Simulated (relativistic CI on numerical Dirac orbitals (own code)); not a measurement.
# Md3+: 4f photoemission

Computed with this model: Dirac-Coulomb-Breit CI, KLI orbitals optimised for each configuration, model QED (radiative potential, 1s self-energy scaled to tabulated hydrogen-like ionisation energies), valence Slater integrals scaled by 0.7, multiplet model of photoemission in the sudden approximation; configurations [Rn] 5f12 → [Xe] 4f13 5d10 5f12 6s2 6p6; 300 K; Lorentzian 0.5 eV and Gaussian 0.6 eV FWHM. Energies are those of the free ion, without screening or charge transfer. The energies are binding energies and can lie tens of eV above those of solids. S is read from ⟨S²⟩ = S(S + 1).

Computed curve for free ion, scaled to 100 at the maximum (points under 2 are left out and the grid is thinned):

Energy (eV), Intensity and a bar:
```
    633.1        2.0 
    633.4        2.5 
    633.6        3.0 
    633.9        4.1 #
    634.2        6.0 #
    634.4        8.3 ##
    634.7       15.6 ####
    634.9       25.5 #######
    635.2       50.7 ###############
    635.5       79.5 ########################
    635.7       93.5 ############################
    636.0       99.5 ##############################
    636.3       80.1 ########################
    636.5       58.7 #################
    636.8       35.0 ##########
    637.0       26.4 ########
    637.3       18.2 #####
    637.6       12.7 ###
    637.8       10.9 ###
    638.1       12.2 ###
    638.4       19.4 #####
    638.6       24.6 #######
    638.9       24.2 #######
    639.1       20.1 ######
    639.4       17.5 #####
    639.7       17.8 #####
    639.9       16.0 ####
    640.2       12.2 ###
    640.5       10.4 ###
    640.7        9.7 ##
    641.0        8.7 ##
    641.2        8.6 ##
    641.5        8.8 ##
    641.8        7.7 ##
    642.0        6.1 #
    642.3        3.7 #
    642.6        2.2 
    653.7        2.3 
    654.0        3.1 
    654.2        3.8 #
    654.5        5.9 #
    654.8       10.6 ###
    655.0       17.1 #####
    655.3       32.2 #########
    655.6       49.0 ##############
    655.8       60.4 ##################
    656.1       72.4 ######################
    656.3       71.2 #####################
    656.6       67.4 ####################
    656.9       68.2 ####################
    657.1       61.3 ##################
    657.4       39.5 ############
    657.7       20.3 ######
    657.9       13.1 ###
    658.2        7.8 ##
    658.4        5.8 #
    658.7        4.0 #
    659.0        3.0 
    659.2        2.5 
    659.5        2.0
```

The ground state has S = 0.98, and the centroid lies at 645.17 eV.
